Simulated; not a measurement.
All-electron atom: the manganese ion Mn2+ in [Ar] 3d5 (the NIST ground configuration). Method: non-relativistic Kohn-Sham, PBEsol, spin-polarised, spherical densities, point nucleus; open shells are filled with parallel spins first; computed with a radial shooting solver on a logarithmic mesh with Libxc functionals.

Normalised radial functions P(r) = r R(r), r in bohr:

r         2p down   3d up
0.005759   0.0145  0.0000
0.006598   0.0189  0.0000
0.007499   0.0241  0.0001
0.008591   0.0312  0.0001
0.009764   0.0397  0.0001
0.01119    0.0513  0.0002
0.01282    0.0659  0.0002
0.01457    0.0834  0.0004
0.01669    0.1066  0.0005
0.01897    0.1339  0.0008
0.02173    0.1699  0.0011
0.0247     0.2117  0.0016
0.0283     0.2661  0.0023
0.03216    0.3280  0.0033
0.03685    0.4070  0.0048
0.04188    0.4951  0.0068
0.04798    0.6044  0.0097
0.05453    0.7228  0.0136
0.06247    0.8645  0.0193
0.07157    1.0210  0.0272
0.08135    1.1787  0.0371
0.0932     1.3519  0.0513
0.1059     1.5132  0.0690
0.1214     1.6730  0.0933
0.1379     1.8014  0.1227
0.158      1.9016  0.1618
0.1796     1.9501  0.2072
0.2058     1.9427  0.2651
0.2339     1.8745  0.3289
0.2679     1.7371  0.4060
0.307      1.5403  0.4910
0.3489     1.3148  0.5753
0.3997     1.0533  0.6655
0.4543     0.8083  0.7461
0.5205     0.5711  0.8212
0.5915     0.3842  0.8758
0.6777     0.2320  0.9111
0.7703     0.1322  0.9198
0.8825     0.0655  0.9020
1.003      0.0303  0.8613
1.149      0.0117  0.7963
1.306      0.0042  0.7188
1.496      0.0012  0.6245
1.714      0.0003  0.5232
1.948      0.0001  0.4268
2.232      0.0000  0.3287
2.537      0.0000  0.2451
2.907      0.0000  0.1696
3.304      0.0000  0.1128
3.785      0.0000  0.0677
4.302      0.0000  0.0384
4.928      0.0000  0.0189
5.601      0.0000  0.0086
6.417      0.0000  0.0033
7.294      0.0000  0.0011
8.356      0.0000  0.0003

2p down: eigenvalue -643.20 eV, 0 radial nodes, <r> = 0.248 bohr, 90 % of the charge inside 0.406 bohr. 3d up: eigenvalue -26.019 eV, 0 radial nodes, <r> = 1.12 bohr, 90 % of the charge inside 1.92 bohr.

The run behind this needed 0.13 s of wall time on one thread of AMD EPYC 7R43. The host was shared with other jobs.
